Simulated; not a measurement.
Species: the calcium ion Ca10+. Configuration: [Ne].

Method: Dirac Kohn-Sham, PBE, spin-unpolarised, spherical densities, point nucleus; speed of light set to 685.18 atomic units (5 times the physical value, a model run); computed with a radial shooting solver on a logarithmic mesh with Libxc functionals.

Energy parts (eV):
part                      energy
total                 -17432.780
kinetic                17428.420
electron-nucleus      -38758.364
Hartree                 4709.911
exchange-correlation    -812.747

Orbitals (lengths in bohr, moments of r in powers of bohr):
[
 {"orbital": "1s1/2", "occ.": "2", "eigenvalue (eV)": "-4168.840", "<r^2>": "0.008022", "small-component weight": "2.03e-04"},
 {"orbital": "2s1/2", "occ.": "2", "eigenvalue (eV)": "-633.4728", "<r^2>": "0.1541", "small-component weight": "3.50e-05"},
 {"orbital": "2p1/2", "occ.": "2", "eigenvalue (eV)": "-559.3971", "<r^2>": "0.1275", "small-component weight": "3.42e-05"},
 {"orbital": "2p3/2", "occ.": "4", "eigenvalue (eV)": "-559.2456", "<r^2>": "0.1275", "small-component weight": "3.41e-05"}
]

The highest occupied level is 2p3/2 at -559.25 eV. The density falls to 0.001 e/bohr^3 at r = 1.18 bohr.

The calculation behind this took 0.04 s on one thread (processor not recorded).
